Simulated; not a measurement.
Computed with an electronic-structure code on PBE0-D4/def2-TZVP structures; ΔE is electronic, products minus reactants. CCSD(T)/CBS adds triple-zeta CCSD(T) − MP2 to the extrapolated MP2 energy (def2 sets, frozen cores). This one scheme is used for every species. Functionals use def2-TZVPP. def2 core potentials past Kr. For Sn outer-core shells are correlated without core-valence functions, which leaves a few kJ/mol of doubt a bond. One conformer a species, not always the lowest.

`C[S][Sn][O][SiH3]` + H–F → `C[S][Sn][F]` + silanol  (ligand exchange at the Sn–O bond)

| species | r2SCAN0 energy (Eh) |
| --- | --- |
| `C[S][Sn][O][SiH3]` | -1019.01026 |
| H–F | -100.43389 |
| `C[S][Sn][F]` | -752.33740 |
| `O[SiH3]` | -367.11696 |

**Question.** Work out ΔE.

**Answer.** ΔE = (-752.33740) + (-367.11696) − (-1019.01026) − (-100.43389) = -0.01021 Eh = -26.8 kJ/mol. CCSD(T)/CBS gives -15.5 kJ/mol.

Largest T1 diagnostic among the species: 0.016.

From BLYP to BHLYP (50 % exact exchange), in def2-TZVPP and without D4, ΔE moves by +8.2 kJ/mol. In def2-TZVPP, CCSD(T) changes the Hartree–Fock value by +16.9 kJ/mol (the triples alone add +2.5 kJ/mol) and MP2 changes it by +21.2 kJ/mol.

Wall times of runs on species here (2 to 11 atoms): PBE0-D4/def2-TZVPP single point (4 runs), 0.15 to 8 s each on 2 threads, plus one NVIDIA H100 GPU for one of the runs; PBE0-D4/def2-TZVP vibrational analysis (3 runs), 1.2 s to 2.3 min each on 2 threads. The processor was AMD EPYC 7R13 (where recorded). Some hosts and some GPUs were shared, and the program was a development build.
